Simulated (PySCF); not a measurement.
Simulated C 1s region for B(OEt2)H3 (`[H]B([H])([H])<-O(CC)CC`), binding energy against the vacuum level.

Every computed line was given a Gaussian of 0.7 eV full width at half maximum and an area set by the number of equivalent atoms; the highest printed point is 100. Computed with delta-SCF UKS SCAN, pcX-2 on the ionised atom, pcseg-1 elsewhere, spin-free X2C in PySCF.

```json
{"binding energy (eV)": "290.1", "intensity": "0"}
{"binding energy (eV)": "290.2", "intensity": "1"}
{"binding energy (eV)": "290.3", "intensity": "2"}
{"binding energy (eV)": "290.4", "intensity": "5"}
{"binding energy (eV)": "290.5", "intensity": "11"}
{"binding energy (eV)": "290.6", "intensity": "21"}
{"binding energy (eV)": "290.7", "intensity": "36"}
{"binding energy (eV)": "290.8", "intensity": "56"}
{"binding energy (eV)": "290.9", "intensity": "76"}
{"binding energy (eV)": "291.0", "intensity": "92"}
{"binding energy (eV)": "291.1", "intensity": "100"}
{"binding energy (eV)": "291.2", "intensity": "97"}
{"binding energy (eV)": "291.3", "intensity": "84"}
{"binding energy (eV)": "291.4", "intensity": "65"}
{"binding energy (eV)": "291.5", "intensity": "45"}
{"binding energy (eV)": "291.6", "intensity": "28"}
{"binding energy (eV)": "291.7", "intensity": "15"}
{"binding energy (eV)": "291.8", "intensity": "8"}
{"binding energy (eV)": "291.9", "intensity": "4"}
{"binding energy (eV)": "292.0", "intensity": "4"}
{"binding energy (eV)": "292.1", "intensity": "7"}
{"binding energy (eV)": "292.2", "intensity": "13"}
{"binding energy (eV)": "292.3", "intensity": "24"}
{"binding energy (eV)": "292.4", "intensity": "40"}
{"binding energy (eV)": "292.5", "intensity": "60"}
{"binding energy (eV)": "292.6", "intensity": "79"}
{"binding energy (eV)": "292.7", "intensity": "94"}
{"binding energy (eV)": "292.8", "intensity": "100"}
{"binding energy (eV)": "292.9", "intensity": "95"}
{"binding energy (eV)": "293.0", "intensity": "80"}
{"binding energy (eV)": "293.1", "intensity": "61"}
{"binding energy (eV)": "293.2", "intensity": "41"}
{"binding energy (eV)": "293.3", "intensity": "25"}
{"binding energy (eV)": "293.4", "intensity": "13"}
{"binding energy (eV)": "293.5", "intensity": "6"}
{"binding energy (eV)": "293.6", "intensity": "3"}
{"binding energy (eV)": "293.7", "intensity": "1"}
{"binding energy (eV)": "293.8", "intensity": "0"}
```

Count the maxima, the lines and the sites behind this envelope.

The curve has 2 maxima (at 291.1 and 292.8 eV). Under it lie 2 lines from 2 inequivalent carbon sites.

Decompose the envelope and assign each component. Bonds: B1–O2, O2–C3, O2–C5, C3–C4, C5–C6. Hydrogens: H17, H18, H19 on B1; H7, H8 on C3; H9, H10, H11 on C4; H12, H13 on C5; H14, H15, H16 on C6.

| position (eV) | relative area | line | atoms | environment |
| --- | --- | --- | --- | --- |
| 291.12 | 2 | C 1s | C4/C6 | carbon bonded to C and 3 H |
| 292.80 | 2 | C 1s | C3/C5 | carbon bonded to C, O and 2 H |

What are the centre and the root-mean-square width of the whole band?

The area-weighted mean of the lines is 291.96 eV. Their own spread about it is 0.84 eV (rms) and each Gaussian has σ = 0.7/2.355 = 0.30 eV; the variances add, which gives 0.89 eV.

Above which line width would these two lines show one maximum?

Two equal Gaussians merge once their distance is under 2σ = FWHM/1.177. With 1.68 eV between them that is a full width over 1.98 eV.

Lowest listed C 1s: C4/C6, bonded to C and 3 H. Highest, 1.68 eV above it: C3/C5, bonded to O, C and 2 H.

The curve has no shake-up lines and no vibrational structure. Topologically equivalent atoms share the value of their first member; where this conformer doesn't relate them by symmetry, their own values could differ. Isolated species at its PBE0-D3(BJ)/def2-SVP geometry (one conformer only).

Cost: the PySCF run behind this (19 atoms in its input) took 87 s of wall time on one thread of AMD EPYC, with a peak memory of 0.64 GiB. The host was shared with other jobs.
